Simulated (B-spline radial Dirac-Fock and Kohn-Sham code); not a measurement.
Calculated with a radial atomic solver, using a relativistic independent-particle model: LDA orbitals of the hole state, radiative multipoles to third order, Auger rates from the Coulomb interaction with a continuum orbital, Dirac-Fock energies. Free neutral atoms.

Problem. Order these holes by natural width, smallest first.
A. Fe L2 (2p1/2)
B. As M4 (3d3/2)
C. K L3 (2p3/2)
D. Sg L2 (2p1/2)
E. Po L2 (2p1/2)

Solution. B (0.0623 eV), C (0.188 eV), A (0.416 eV), E (6.46 eV), D (14.3 eV).
